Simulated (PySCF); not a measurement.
## Orbital picture of GeAt

UHF at R = 2.641 Å; Ge aug-cc-pVDZ-PP with ECP10, At aug-cc-pVDZ-PP with ECP60; scalar-relativistic core potentials (PySCF 2.14). State: ²Π (doublet), unpaired electrons π ↑. Only the outer orbitals are listed, counted within each symmetry, core potentials removing the inner ones.

```tsv
spin	orbital	occ.	ε (eV)	on Ge (%)	main shells (%)
α	7σ	1	-25.70	6	93 At s
α	8σ	1	-17.67	87	86 Ge s, 9 At p
α	5π	1	-10.31	29	71 At p, 28 Ge p
α	9σ	1	-10.16	40	59 At p, 29 Ge p, 9 Ge s
α	5π	1	-9.71	7	93 At p
α	6π	1	-7.67	72	72 Ge p, 28 At p
α	6π	0	-0.48	97	97 Ge p
β	7σ	1	-25.62	4	96 At s
β	8σ	1	-15.84	81	80 Ge s, 16 At p
β	9σ	1	-9.84	42	57 At p, 26 Ge p, 16 Ge s
β	5π	1	-9.73	5	94 At p
β	5π	1	-9.55	3	96 At p
β	6π	0	-0.14	99	99 Ge p
β	6π	0	0.73	106	106 Ge p
```

Which are the highest filled and the lowest empty level, where do they sit, and how wide is the gap?

Highest filled α 6π at -7.67 eV (in %: 72 Ge p, 28 At p); lowest empty α 6π at -0.48 eV (in %: 97 Ge p); the gap at UHF is 7.19 eV. Both belong to one degenerate shell, split only by its one-sided filling, so this is no excitation gap.

```json
{
 "bond order (Mayer)": "0.99",
 "⟨S²⟩": "0.764",
 "charge on Ge (Mulliken, basis-dependent)": "0.24",
 "charge on Ge (Löwdin, basis-dependent)": "0.04",
 "dipole moment (positive dipole means Ge(−)At(+))": "-1.85 D",
 "polarisability along the bond": "112.0 bohr³",
 "polarisability across the bond": "62.8 bohr³"
}
```

Shares are Mulliken populations and can fall outside 0 to 100 %.

Spin–orbit coupling is left out, which matters for elements this heavy, above all for dissociation energies. The state was picked by a PBE0 search and need not be the measured ground state.
